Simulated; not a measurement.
All-electron atom: Bi V in [Xe] 4f14 5d9.5 6s1 5f0.5 (fractional occupations, a model configuration). Method: Dirac Kohn-Sham, PBE, spin-unpolarised, spherical densities, finite nucleus; open shells fill j = l - 1/2 first; Fermi nuclear charge, rms radius 5.5211 fm; computed with a radial shooting solver on a logarithmic mesh with Libxc functionals.

Normalised radial functions P(r) = r R(r) (large component), r in bohr:

| r | 5p1/2 | 5d5/2 |
|---|---|---|
| 0.003253 | 0.0457 | 0.0002 |
| 0.004408 | 0.0648 | 0.0005 |
| 0.005974 | 0.0921 | 0.0012 |
| 0.008096 | 0.1303 | 0.0028 |
| 0.01106 | 0.1824 | 0.0064 |
| 0.01499 | 0.2440 | 0.0140 |
| 0.02032 | 0.3058 | 0.0298 |
| 0.02753 | 0.3432 | 0.0600 |
| 0.03732 | 0.3136 | 0.1130 |
| 0.05057 | 0.1693 | 0.1938 |
| 0.06854 | -0.0986 | 0.2913 |
| 0.09364 | -0.3950 | 0.3599 |
| 0.1269 | -0.4664 | 0.3078 |
| 0.172 | -0.1228 | 0.0656 |
| 0.2331 | 0.4638 | -0.3014 |
| 0.3159 | 0.6900 | -0.5283 |
| 0.4281 | 0.1331 | -0.3346 |
| 0.5849 | -0.8189 | 0.2650 |
| 0.7927 | -1.2659 | 0.8438 |
| 1.074 | -0.9825 | 1.0313 |
| 1.456 | -0.4491 | 0.8023 |
| 1.973 | -0.1184 | 0.4235 |
| 2.674 | -0.0161 | 0.1447 |
| 3.653 | -0.0008 | 0.0269 |
| 4.951 | 0.0000 | 0.0024 |
| 6.71 | 0.0000 | 0.0001 |
| 9.095 | 0.0000 | 0.0000 |

5p1/2: eigenvalue -158.34 eV, 3 radial nodes at r = 0.0620, 0.184, 0.448 bohr, <r> = 0.883 bohr, 90 % of the charge inside 1.27 bohr. 5d5/2: eigenvalue -69.036 eV, 2 radial nodes at r = 0.182, 0.517 bohr, <r> = 1.21 bohr, 90 % of the charge inside 1.80 bohr.

The run behind this took 0.13 s on one thread (processor not recorded).
